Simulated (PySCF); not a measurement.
The aim was a calculation of C2H3ClGeO2, singlet, at the geometry of the source list with HF/6-31G (PySCF).

The PySCF input:
```python
from pyscf import gto, scf

mol = gto.Mole()
mol.atom = '''
O 
C  1 1.259489
O  2 1.387474 1 137.913963
C  3 1.413751 2 93.971926 1 -136.372066
Ge 2 1.901013 1 134.047427 3 179.999541
Cl 5 2.129296 2 114.967808 1 -103.227929
H  4 1.095478 3 117.111076 2 70.238829
H  4 1.119316 7 112.279388 3 -131.442486
H  5 1.539558 2 116.249972 1 40.588048
'''
mol.basis = '6-31g'
mol.verbose = 4
mol.build()

mf = scf.RHF(mol)
mf.max_cycle = 3
mf.kernel()
```

Output, abridged:

```
[INPUT] symmetry False subgroup None
[INPUT] Mole.unit = angstrom
[INPUT] Symbol           X                Y                Z      unit          X                Y                Z       unit  Magmom
[INPUT]  1 O      0.000000000000   0.000000000000   0.000000000000 AA    0.000000000000   0.000000000000   0.000000000000 Bohr   0.0
[INPUT]  2 C      1.259489000000   0.000000000000   0.000000000000 AA    2.380089266902   0.000000000000   0.000000000000 Bohr   0.0
[INPUT]  3 O      2.289187847329   0.000000000000   0.929948592388 AA    4.325938079135   0.000000000000   1.757348149539 Bohr   0.0
[INPUT]  4 C      3.046094176413   0.973106424794   0.237959730470 AA    5.756283743053   1.838904632915   0.449678719264 Bohr   0.0
[INPUT]  5 Ge     2.581175077112  -0.000010946160  -1.366380744748 AA    4.877713975295  -0.000020685244  -2.582085389452 Bohr   0.0
[INPUT]  6 Cl     3.523545476053  -1.879100700507  -1.705292506016 AA    6.658535937190  -3.550985684436  -3.222535798643 Bohr   0.0
[INPUT]  7 H      2.655983547693   1.996744311267   0.230802690595 AA    5.019081496491   3.773299889079   0.436153874038 Bohr   0.0
[INPUT]  8 H      4.129554400443   0.933820368140   0.516238110069 AA    7.803726833330   1.764664745325   0.975548643094 Bohr   0.0
[INPUT]  9 H      2.300910802408   0.898341765482  -2.584844194004 AA    4.348091253604   1.697619903019  -4.884647601340 Bohr   0.0

nuclear repulsion = 553.102928968194
number of shells = 44
number of NR pGTOs = 236
number of NR cGTOs = 82
basis = 6-31g
ecp = {}

******** <class 'pyscf.scf.hf.RHF'> ********
method = RHF
initial guess = minao
damping factor = 0
level_shift factor = 0
DIIS = <class 'pyscf.scf.diis.CDIIS'>
diis_start_cycle = 1
diis_space = 8
diis_damp = 0
SCF conv_tol = 1e-09
SCF conv_tol_grad = None
SCF max_cycles = 3
direct_scf = True
direct_scf_tol = 1e-13
Set gradient conv threshold to 3.16228e-05
Initial guess from minao.
init E= -2762.18894755989
  HOMO = -0.252736015325721  LUMO = -0.0143295996534092  gap/eV = 6.48737
cycle= 1 E= -2761.29849977723  delta_E= 0.89  |g|= 0.84  |ddm|= 3.36
  HOMO = -0.359909337220943  LUMO = 0.00481682128426542  gap/eV = 9.92470
cycle= 2 E= -2761.37562138609  delta_E= -0.0771  |g|= 0.794  |ddm|= 1.61
  HOMO = -0.422857683111617  LUMO = 0.0360988553952515  gap/eV = 12.48884
cycle= 3 E= -2761.50109409711  delta_E= -0.125  |g|= 0.0878  |ddm|= 0.719
SCF not converged.
SCF energy = -2761.50109409711
```

What went wrong, and how is it mended?

max_cycle is too small for the SCF. The run doesn't converge: `SCF not converged.`. Mend: leave the default of 50.
```diff
 mf = scf.RHF(mol)
-mf.max_cycle = 3
 mf.kernel()
```
The mended run converges to -2761.50480 Eh.
